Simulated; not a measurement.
The numbers below are computed, except where a source is named.
Eu II, configuration [Xe] 4f7 6s1. Code: a radial shooting solver on a logarithmic mesh with Libxc functionals. Model: Dirac Kohn-Sham, PBE, spin-unpolarised, spherical densities, finite nucleus; open shells fill j = l - 1/2 first; Fermi nuclear charge, rms radius 5.1115 fm.

Normalised radial functions P(r) = r R(r) (large component), r in bohr:

r,4f5/2,6s1/2,4f7/2
0.00432,0.0000,0.0389,0.0000
0.006815,0.0000,0.0480,0.0000
0.01075,0.0000,0.0512,0.0000
0.0171,0.0002,0.0386,0.0002
0.02698,0.0010,0.0009,0.0009
0.04291,0.0051,-0.0563,0.0047
0.06771,0.0220,-0.0802,0.0208
0.1077,0.0833,0.0000,0.0801
0.1699,0.2502,0.1144,0.2430
0.2681,0.5705,0.0232,0.5584
0.4263,0.9296,-0.1714,0.9163
0.6726,1.0142,0.0219,1.0068
1.07,0.7599,0.2834,0.7619
1.688,0.4235,-0.0198,0.4313
2.684,0.1740,-0.5097,0.1822
4.235,0.0524,-0.5209,0.0576
6.682,0.0089,-0.1894,0.0106
10.63,0.0005,-0.0175,0.0006

4f5/2: eigenvalue -9.056 eV, 0 radial nodes, <r> = 0.962 bohr, 90 % of the charge inside 1.70 bohr. 6s1/2: eigenvalue -8.517 eV, 5 radial nodes at r = 0.0272, 0.108, 0.281, 0.654, 1.66 bohr, <r> = 3.86 bohr, 90 % of the charge inside 5.61 bohr. 4f7/2: eigenvalue -8.442 eV, 0 radial nodes, <r> = 0.981 bohr, 90 % of the charge inside 1.74 bohr.

Cost: the calculation behind this took 0.19 s on one thread (processor not recorded).
